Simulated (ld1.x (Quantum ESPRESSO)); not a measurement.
Building the TM potential for Sb (Z = 51) (PBEsol, scalar-relativistic).

Input for ld1.x (Quantum ESPRESSO) 7.5:

```
&input
   title='Sb', zed=51., rel=1, dft='PBESOL', iswitch=3,
   config='[Kr] 4d10 5s2 5p1.5',
   nld=3, rlderiv=1.35, eminld=-14.0, emaxld=5.0, deld=0.04
 /
 &inputp
   pseudotype=2, tm=.true., lloc=0,
   nlcc=.false.,
   file_pseudopw='Sb.UPF', file_wfcaegen='ae.wfc', file_wfcncgen='nc.wfc', file_beta='beta', file_chi='chi'
 /
3
4P  2  1   6.00   0.00  0.80  0.80  0.0
4D  3  2  10.00   0.00  1.25  1.25  0.0
4S  1  0   2.00   0.00  0.90  0.90  0.0
 &test
   configts(1)='4s2 4p6 4d10 5s2 5p1.5'
 /
```

Command:

```bash
ld1.x < Sb.in > Sb.out
```

Resulting log (shortened: banner, matrices, multipoles, cross overlaps and the repeated all-electron block are left out):

```
Program LD1 v.7.5
     --------------------------- All-electron run ----------------------------

     Sb
     scalar relativistic calculation

     atomic number is 51.00
     dft =PBESOL   lsd =0 sic =0 latt =0  beta=0.20 tr2=1.0E-14
     Exchange-correlation= PBESOL
                           (   1   4  10   8   0   0   0)
     mesh =1243 r(mesh) =  98.80758 a.u. xmin = -7.00 dx = 0.01250
     1 Ry =  13.60569312 eV, c = 137.03599908

     n l     nl                  e(Ry)          e(Ha)          e(eV)
     1 0     1S 1( 2.00)     -2227.2789     -1113.6395    -30303.6737
     2 0     2S 1( 2.00)      -339.7817      -169.8909     -4622.9661
     2 1     2P 1( 6.00)      -305.1891      -152.5945     -4152.3088
     3 0     3S 1( 2.00)       -67.3888       -33.6944      -916.8708
     3 1     3P 1( 6.00)       -56.1142       -28.0571      -763.4721
     4 0     4S 1( 2.00)       -11.9054        -5.9527      -161.9806
     4 1     4P 1( 6.00)        -8.4513        -4.2256      -114.9852
     3 2     3D 1(10.00)       -38.8981       -19.4491      -529.2357
     4 2     4D 1(10.00)        -3.4364        -1.7182       -46.7547
     5 0     5S 1( 2.00)        -1.8380        -0.9190       -25.0079
     5 1     5P 1( 1.50)        -1.1748        -0.5874       -15.9841

     final scf error:  1.2E-15 reached in  21 iterations

     Etot =  -12956.132316 Ry,   -6478.066158 Ha, -176277.160351 eV

     Ekin =   13550.047847 Ry,    6775.023924 Ha,  184357.792813 eV
     Encl =  -31293.597961 Ry,  -15646.798980 Ha, -425771.090569 eV
     Eh   =    5121.189646 Ry,    2560.594823 Ha,   69677.334743 eV
     Exc  =    -333.771848 Ry,    -166.885924 Ha,   -4541.197337 eV

     normalization and overlap integrals

     s(1S/1S) =  1.000000  <r> =   0.0284  <r2> =    0.0011  r(max) =   0.0184
     s(2S/2S) =  1.000000  <r> =   0.1227  <r2> =    0.0177  r(max) =   0.1034
     s(2P/2P) =  1.000000  <r> =   0.1071  <r2> =    0.0140  r(max) =   0.0826
     s(3S/3S) =  1.000000  <r> =   0.3307  <r2> =    0.1251  r(max) =   0.2991
     s(3P/3P) =  1.000000  <r> =   0.3289  <r2> =    0.1255  r(max) =   0.2918
     s(4S/4S) =  1.000000  <r> =   0.7908  <r2> =    0.7073  r(max) =   0.7266
     s(4P/4P) =  1.000000  <r> =   0.8522  <r2> =    0.8293  r(max) =   0.7639
     s(3D/3D) =  1.000000  <r> =   0.3055  <r2> =    0.1107  r(max) =   0.2449
     s(4D/4D) =  1.000000  <r> =   1.0275  <r2> =    1.2459  r(max) =   0.8442
     s(5S/5S) =  1.000000  <r> =   2.1195  <r2> =    5.0659  r(max) =   1.8555
     s(5P/5P) =  1.000000  <r> =   2.5668  <r2> =    7.4769  r(max) =   2.2104

     ------------------------ End of All-electron run ------------------------

     --------------------- Generating NC pseudopotential ---------------------

      Generating local pot.: lloc=0, matching radius rcloc =   0.9000

      Wfc   4P  rcut= 0.793  Using Troullier-Martins method

      Wfc   4D  rcut= 1.244  Using Troullier-Martins method

     ------------------- End of pseudopotential generation -------------------

     Computing logarithmic derivative in   1.34911
     Message from routine run_pseudo:
     Warning: convergence not achieved
     Computing logarithmic derivative in   1.34911
     Computing the partial wave expansion
       no projector for channel:   0
     R is outside the sphere for l=    1 j= 0.00
     R is outside the sphere for l=    2 j= 0.00

     ---------------------- Testing the pseudopotential ----------------------

     Sb
     scalar relativistic calculation

     atomic number is 51.00   valence charge is 23.00
     dft =PBESOL   lsd =0 sic =0 latt =0  beta=0.20 tr2=1.0E-14
     mesh =1243 r(mesh) =  98.80758 xmin = -7.00 dx = 0.01250

     n l     nl             e AE (Ry)        e PS (Ry)    De AE-PS (Ry)
     1 0     4S   1( 2.00)      -11.90536      -11.90558        0.00022
     2 1     4P   1( 6.00)       -8.45125       -8.45146        0.00020
     3 2     4D   1(10.00)       -3.43641       -3.43644        0.00003
     2 0     5S   1( 2.00)       -1.83805       -1.86654        0.02849  !
     3 1     5P   1( 1.50)       -1.17481       -1.18694        0.01212  !

     eps = 2.9E-13  iter =201

     Etot =  -12956.132316 Ry,   -6478.066158 Ha, -176277.160351 eV
     Etotps =  -478.093116 Ry,    -239.046558 Ha,   -6504.788223 eV

     Ekin =     175.038124 Ry,      87.519062 Ha,    2381.514994 eV
     Encl =    -971.090182 Ry,    -485.545091 Ha,  -13212.355006 eV
     Ehrt =     375.198576 Ry,     187.599288 Ha,    5104.836680 eV
     Ecxc =     -37.031980 Ry,     -18.515990 Ha,    -503.845749 eV
     Epseu=     -20.207654 Ry,     -10.103827 Ha,    -274.939142 eV

     ---------------------- End of pseudopotential test ----------------------
```

Generation and configuration tests took about 3.6 s on one core of a shared server CPU.

Transferability test of the new file with ld1.x, input:

```
&input
   title='Sb', zed=51., rel=1, dft='PBESOL', iswitch=2,
   config='[Kr] 4d10 5s2 5p1.5'
 /
 &test
   file_pseudo='Sb.UPF', nconf=8,
   configts(1)='4s2 4p6 4d10 5s2 5p1.5',
   configts(2)='4s2 4p6 4d10 5s2 5p3',
   configts(3)='4s2 4p6 4d10 5s2 5p2',
   configts(4)='4s2 4p6 4d10 5s2 5p1',
   configts(5)='4s2 4p6 4d10 5s1 5p3',
   configts(6)='4s1 4p6 4d10 5s2 5p3',
   configts(7)='4s2 4p6 4d10 5s0 5p5',
   configts(8)='4s2 4p6 4d9 5s2 5p3'
 /
```

```bash
ld1.x < Sb.test.in > Sb.test.out
```

Pseudopotential blocks of its output, shortened (energy terms left out; the distinct warnings before each block abridged to one line each):

```
     Warning: convergence not achieved
     ---------------------- Testing the pseudopotential ----------------------

     n l     nl             e AE (Ry)        e PS (Ry)    De AE-PS (Ry)
     1 0     4S   1( 2.00)      -11.90536      -11.90558        0.00022
     2 1     4P   1( 6.00)       -8.45125       -8.45146        0.00020
     3 2     4D   1(10.00)       -3.43641       -3.43644        0.00003
     2 0     5S   1( 2.00)       -1.83805       -1.86654        0.02849  !
     3 1     5P   1( 1.50)       -1.17481       -1.18694        0.01212  !

     eps = 3.3E-13  iter =201

     Etot =  -12956.132316 Ry,   -6478.066158 Ha, -176277.160351 eV
     Etotps =  -478.093116 Ry,    -239.046558 Ha,   -6504.788223 eV

     ---------------------- End of pseudopotential test ----------------------

          Warning: convergence not achieved
     ---------------------- Testing the pseudopotential ----------------------

     n l     nl             e AE (Ry)        e PS (Ry)    De AE-PS (Ry)
     1 0     4S   1( 2.00)      -10.92327      -10.91485       -0.00842  !
     2 1     4P   1( 6.00)       -7.46960       -7.46127       -0.00834  !
     3 2     4D   1(10.00)       -2.45853       -2.45027       -0.00826  !
     2 0     5S   1( 2.00)       -0.94636       -0.96627        0.01991  !
     3 1     5P   1( 3.00)       -0.35604       -0.36114        0.00510  !

     eps = 2.0E-13  iter =201

     Etot =  -12957.259598 Ry,   -6478.629799 Ha, -176292.497799 eV
     Etotps =  -479.233433 Ry,    -239.616716 Ha,   -6520.303020 eV
     dEtot_ae =      -1.127282 Ry
     dEtot_ps =      -1.140317 Ry,   Delta E=       0.013035 Ry

     ---------------------- End of pseudopotential test ----------------------

          ---------------------- Testing the pseudopotential ----------------------

     n l     nl             e AE (Ry)        e PS (Ry)    De AE-PS (Ry)
     1 0     4S   1( 2.00)      -11.55149      -11.54862       -0.00288
     2 1     4P   1( 6.00)       -8.09763       -8.09478       -0.00284
     3 2     4D   1(10.00)       -3.08460       -3.08170       -0.00289
     2 0     5S   1( 2.00)       -1.52208       -1.54751        0.02543  !
     3 1     5P   1( 2.00)       -0.88420       -0.89384        0.00963  !

     eps = 8.1E-15  iter =100

     Etot =  -12956.646314 Ry,   -6478.323157 Ha, -176284.153656 eV
     Etotps =  -478.612677 Ry,    -239.306338 Ha,   -6511.857202 eV
     dEtot_ae =      -0.513998 Ry
     dEtot_ps =      -0.519560 Ry,   Delta E=       0.005562 Ry

     ---------------------- End of pseudopotential test ----------------------

          Warning: convergence not achieved
     ---------------------- Testing the pseudopotential ----------------------

     n l     nl             e AE (Ry)        e PS (Ry)    De AE-PS (Ry)
     1 0     4S   1( 2.00)      -12.28154      -12.28513        0.00359
     2 1     4P   1( 6.00)       -8.82709       -8.83058        0.00349
     3 2     4D   1(10.00)       -3.80979       -3.81294        0.00315
     2 0     5S   1( 2.00)       -2.16863       -2.20041        0.03178  !
     3 1     5P   1( 1.00)       -1.47929       -1.49410        0.01481  !

     eps = 2.4E-12  iter =201

     Etot =  -12955.469481 Ry,   -6477.734741 Ha, -176268.142026 eV
     Etotps =  -477.423394 Ry,    -238.711697 Ha,   -6495.676186 eV
     dEtot_ae =       0.662835 Ry
     dEtot_ps =       0.669722 Ry,   Delta E=      -0.006888 Ry

     ---------------------- End of pseudopotential test ----------------------

          ---------------------- Testing the pseudopotential ----------------------

     n l     nl             e AE (Ry)        e PS (Ry)    De AE-PS (Ry)
     1 0     4S   1( 2.00)      -11.66049      -11.66048       -0.00001
     2 1     4P   1( 6.00)       -8.20591       -8.20573       -0.00018
     3 2     4D   1(10.00)       -3.18822       -3.18751       -0.00071
     2 0     5S   1( 1.00)       -1.58275       -1.60981        0.02706  !
     3 1     5P   1( 3.00)       -0.93236       -0.94305        0.01069  !

     eps = 4.1E-15  iter = 46

     Etot =  -12956.002182 Ry,   -6478.001091 Ha, -176275.389786 eV
     Etotps =  -477.952416 Ry,    -238.976208 Ha,   -6502.873897 eV
     dEtot_ae =       0.130134 Ry
     dEtot_ps =       0.140700 Ry,   Delta E=      -0.010566 Ry

     ---------------------- End of pseudopotential test ----------------------

          Warning: convergence not achieved
     ---------------------- Testing the pseudopotential ----------------------

     n l     nl             e AE (Ry)        e PS (Ry)    De AE-PS (Ry)
     1 0     4S   1( 1.00)      -12.22743      -12.20735       -0.02008  !
     2 1     4P   1( 6.00)       -8.73861       -8.71910       -0.01952  !
     3 2     4D   1(10.00)       -3.63746       -3.61976       -0.01770  !
     2 0     5S   1( 2.00)       -1.69625       -1.72449        0.02824  !
     3 1     5P   1( 3.00)       -0.99861       -1.00930        0.01069  !

     eps = 6.0E-13  iter =201

     Etot =  -12945.702672 Ry,   -6472.851336 Ha, -176135.257811 eV
     Etotps =  -467.685546 Ry,    -233.842773 Ha,   -6363.186013 eV
     dEtot_ae =      10.429644 Ry
     dEtot_ps =      10.407570 Ry,   Delta E=       0.022074 Ry

     ---------------------- End of pseudopotential test ----------------------

          Warning: convergence not achieved
     ---------------------- Testing the pseudopotential ----------------------

     n l     nl             e AE (Ry)        e PS (Ry)    De AE-PS (Ry)
     1 0     4S   1( 2.00)      -11.13374      -11.13062       -0.00312
     2 1     4P   1( 6.00)       -7.67872       -7.67528       -0.00345
     3 2     4D   1(10.00)       -2.65868       -2.65439       -0.00429
     2 0     5S   1( 0.00)       -1.05926       -1.08206        0.02280  !
     3 1     5P   1( 5.00)       -0.43801       -0.44475        0.00674  !

     eps = 2.1E-12  iter =201

     Etot =  -12956.047337 Ry,   -6478.023669 Ha, -176276.004155 eV
     Etotps =  -477.990203 Ry,    -238.995101 Ha,   -6503.388012 eV
     dEtot_ae =       0.084979 Ry
     dEtot_ps =       0.102914 Ry,   Delta E=      -0.017935 Ry

     ---------------------- End of pseudopotential test ----------------------

          ---------------------- Testing the pseudopotential ----------------------

     n l     nl             e AE (Ry)        e PS (Ry)    De AE-PS (Ry)
     1 0     4S   1( 2.00)      -12.10162      -12.08388       -0.01774  !
     2 1     4P   1( 6.00)       -8.62518       -8.60861       -0.01657  !
     3 2     4D   1( 9.00)       -3.55021       -3.53534       -0.01487  !
     2 0     5S   1( 2.00)       -1.68730       -1.71456        0.02725  !
     3 1     5P   1( 3.00)       -0.99488       -1.00526        0.01038  !

     eps = 4.3E-15  iter = 25

     Etot =  -12954.269418 Ry,   -6477.134709 Ha, -176251.814340 eV
     Etotps =  -476.253758 Ry,    -238.126879 Ha,   -6479.762481 eV
     dEtot_ae =       1.862897 Ry
     dEtot_ps =       1.839358 Ry,   Delta E=       0.023539 Ry

     ---------------------- End of pseudopotential test ----------------------
```
